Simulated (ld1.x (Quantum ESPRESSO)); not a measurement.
**Cutoff test, praseodymium (Pr), TM**

- Element: Pr
- Generator: ld1.x (Quantum ESPRESSO) 7.5
- Type: norm-conserving Troullier–Martins (Kleinman–Bylander form)
- Functional: PBE
- Relativity: scalar-relativistic
- Frozen core: [Kr] 4d10 4f2
- Valence charge: 11
- Reference configuration: 5s2 5p6 5d1 6s2 6p0
- Partial waves: 5s (bound): rc 1.40 bohr; 5p (bound): rc 1.70 bohr; 5d (bound): rc 2.70 bohr
- Local potential: all-electron potential smoothed inside 1.95 bohr (lloc = -1)
- Core correction: Bessel-smoothed model core inside 0.85 bohr

Occupied shells without a wave of their own: 6s. They enter only through the test configuration that unscreens the potential, and ld1.x also counts them in the model core charge.

The pseudo-atom Hamiltonian at the reference potential is diagonalised in spherical Bessel functions j_l(qr) that vanish at 20 bohr, with q² up to the cutoff. All-electron valence levels (Ry): 5s -3.0993, 6s -0.2798, 5p -1.7619, 6p -0.0988, 5d -0.2205.

Task: How do the lowest levels (Ry) of each channel move with the cutoff, and are there ghosts?

Result:

| cutoff (Ry) | s #1 | s #2 | s #3 | p #1 | p #2 | d #1 | f #1 | f #2 | Σ f·Δε (mRy) |
| --- | --- | --- | --- | --- | --- | --- | --- | --- | --- |
| 8 | -2.7323 | -0.2479 | 0.0060 | -1.6921 | -0.0948 | -0.1960 | 0.0914 | 0.1973 | 1249.3 |
| 15 | -2.9912 | -0.2704 | 0.0022 | -1.7131 | -0.0970 | -0.2200 | 0.0914 | 0.1970 | 536.9 |
| 21 | -3.0709 | -0.2789 | 0.0008 | -1.7407 | -0.0984 | -0.2205 | 0.0914 | 0.1970 | 194.0 |
| 35 | -3.0796 | -0.2802 | 0.0006 | -1.7599 | -0.0995 | -0.2205 | 0.0914 | 0.1970 | 59.3 |
| 50 | -3.0960 | -0.2832 | 0.0001 | -1.7608 | -0.0996 | -0.2205 | 0.0914 | 0.1970 | 14.5 |
| 70 | -3.0983 | -0.2837 | 0.0000 | -1.7619 | -0.0997 | -0.2205 | 0.0914 | 0.1970 | 2.9 |
| 90 | -3.0989 | -0.2838 | 0.0000 | -1.7619 | -0.0997 | -0.2205 | 0.0914 | 0.1970 | 1.4 |
| 120 | -3.0993 | -0.2838 | 0.0000 | -1.7619 | -0.0997 | -0.2205 | 0.0914 | 0.1970 | 0.2 |
| 400 | -3.0993 | -0.2838 | 0.0000 | -1.7620 | -0.0997 | -0.2205 | 0.0914 | 0.1970 | 0.0 |

Result: no extra level below or beside the all-electron valence levels (s, p, d, f tested); 10 mRy is reached at 55 Ry and 1 mRy at 100 Ry.

ld1.x takes every shell without a wave as core, so the model core holds the 6s electrons as well and exchange and correlation see them twice. This cancels in the reference configuration, but the file is broken for other ones, and its errors say nothing about a proper core correction. Its largest configuration-test error is -1146 meV.

The calculation behind this needed 1.7 s on one thread (processor not recorded).
